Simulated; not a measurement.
Consider the hydrogenolysis of a C–C bond: `BN([SiH3])CC=C` + H₂ → `BN(C)[SiH3]` + `C=C`.

Gas-phase electronic energies from the program, PBE0-D4/def2-TZVP geometries. CCSD(T)/CBS adds triple-zeta CCSD(T) − MP2 to the extrapolated MP2 energy (def2 sets, frozen cores). This one scheme is used for every species. Each species was taken in one conformer, which may not be the lowest.

| species | HF/def2-SVP energy (Eh) |
| --- | --- |
| `BN([SiH3])CC=C` | -487.27316 |
| H₂ | -1.12893 |
| `BN(C)[SiH3]` | -410.45072 |
| `C=C` | -77.97798 |

Question: Work out ΔE.

Answer: ΔE = (-410.45072) + (-77.97798) − (-487.27316) − (-1.12893) = -0.02661 Eh = -16.7 kcal/mol. CCSD(T)/CBS gives -10.3 kcal/mol.

Largest T1 diagnostic among the species: 0.012.

In def2-TZVPP, CCSD(T) changes the Hartree–Fock value by +6.4 kcal/mol (the triples alone add +1.4 kcal/mol) and MP2 changes it by +8.1 kcal/mol. Leaving LDA and LC-ωPBE aside and taking each functional with its dispersion term where it has one, the values, not all of them listed here, spread over 4.5 kcal/mol, from B2PLYP to revPBE-D4. LDA lies +3.6 kcal/mol from PBE without D4. From r2SCAN to r2SCAN0 (25 % exact exchange), in def2-TZVPP and without D4, ΔE moves by −0.7 kcal/mol.

Wall-clock times of runs on species here (2 to 16 atoms): revPBE-D4/def2-TZVPP single point (4 runs), 0.1 to 3.9 s each; CCSD(T)/def2-TZVPP single point (4 runs), 0.1 s to 11 min each. They ran on 2 to 4 threads of AMD EPYC 7R13 or AMD EPYC 9R45 (where recorded). Some hosts were shared with other jobs. The program was a development build.
